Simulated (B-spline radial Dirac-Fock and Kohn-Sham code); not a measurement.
These are calculated numbers from an atomic code on a B-spline grid; the model is relativistic Hartree-Fock (Dirac-Fock) wave functions, averaged over the configuration.

Question: This computed X-ray form factor belongs to an atom or ion in its tabulated ground configuration. Which?

| sin θ/λ (Å⁻¹) | f₀ |
| --- | --- |
| 0.15 | 43.780 |
| 0.25 | 43.392 |
| 0.45 | 42.078 |
| 0.5 | 41.647 |
| 1.2 | 32.892 |
| 1.8 | 24.881 |
| 2.5 | 18.460 |
| 3.5 | 13.761 |
| 4 | 12.139 |

Answer: Ds⁶⁶⁺, with 44 electrons in [Kr] 4d8. f₀ tends to the number of electrons as s goes to zero, which the first rows give only roughly, and the rate of fall reflects the nuclear charge, 110.

Question: This computed X-ray form factor belongs to an atom or ion in its tabulated ground configuration. Which?

```tsv
sin θ/λ (Å⁻¹)	f₀
0.15	12.873
0.35	8.873
0.5	7.329
0.6	6.589
0.7	5.899
1.1	3.500
1.6	1.964
3.5	0.916
5	0.537
```

Answer: Cl²⁺, with 15 electrons in [Ne] 3s2 3p3. f₀ tends to the number of electrons as s goes to zero, which the first rows give only roughly, and the rate of fall reflects the nuclear charge, 17.

Question: This computed X-ray form factor belongs to an atom or ion in its tabulated ground configuration. Which?

| sin θ/λ (Å⁻¹) | f₀ |
| --- | --- |
| 0.1 | 54.691 |
| 0.13 | 54.479 |
| 0.16 | 54.213 |
| 0.29 | 52.477 |
| 0.81 | 39.271 |
| 1 | 33.817 |
| 1.85 | 18.201 |
| 2.79 | 12.734 |
| 4.2 | 7.627 |

Answer: Ac³⁴⁺, with 55 electrons in [Kr] 4d10 4f9. f₀ tends to the number of electrons as s goes to zero, which the first rows give only roughly, and the rate of fall reflects the nuclear charge, 89.
